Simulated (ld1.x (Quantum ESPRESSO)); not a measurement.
## PBEsol PAW dataset for Am (Z = 95), scalar-relativistic all-electron reference.

Am, PAW, made with ld1.x (Quantum ESPRESSO) 7.5 (PBEsol, scalar-relativistic). Core [Xe] 4f14 5d10, reference 5f6.5 6s2 6p6 6d0.5 7s2 7p0. Waves: 6s (bound): rcut 2.15, rcutus 2.60 bohr; 7s (bound): rcut 2.15, rcutus 2.60 bohr; 6p (bound): rcut 2.25, rcutus 2.75 bohr; 7p (bound, empty): rcut 2.25, rcutus 2.75 bohr; 6d (bound): rcut 3.00, rcutus 3.25 bohr; 6d channel at 1.9 Ry: rcut 3.00, rcutus 3.25 bohr; 5f (bound): rcut 0.90, rcutus 1.00 bohr; 5f channel at 0.35 Ry: rcut 0.90, rcutus 1.00 bohr. Local part: all-electron potential smoothed inside 1.10 bohr (lloc = -1). Core correction: Bessel-smoothed model core inside 0.65 bohr. Augmentation charge: PSQ, inside the norm-conserving radii.

All-electron outer shells of the reference configuration (PBEsol, scalar-relativistic, ld1.x):

```tsv
shell	level (eV)	outermost node (bohr)	outermost maximum (bohr)
5p	-234.97	0.39	0.67
5d	-113.32	0.41	0.75
6s	-52.50	0.73	1.26
6p	-24.15	0.83	1.52
5f	-4.26	0.41	0.95
7s	-4.22	1.65	3.35
6d	-1.68	1.00	2.36
7p	-1.02	2.12	4.93
```

Calculated quality:

```json
{
 "Configuration tests": "test run stopped at test 1 of 7 (negative rho)",
 "Lowest eigenvalue of the overlap operator": "-0.58 (d channel); it is negative, so in a basis up to 400 Ry S is not positive definite and the file is unfit for use",
 "Density cutoff estimated by the generator": "716 Ry"
}
```

The ghost test of this file was not conclusive. Its overlap operator is not positive definite in a basis up to 400 Ry (lowest eigenvalue s -0.08, p -0.49, d -0.58), so the file is unfit for use: the generalised eigenproblem breaks down once the basis is large enough, and its test numbers describe a broken file.

Generation and tests took about 3.2 s on one core of a shared server CPU.
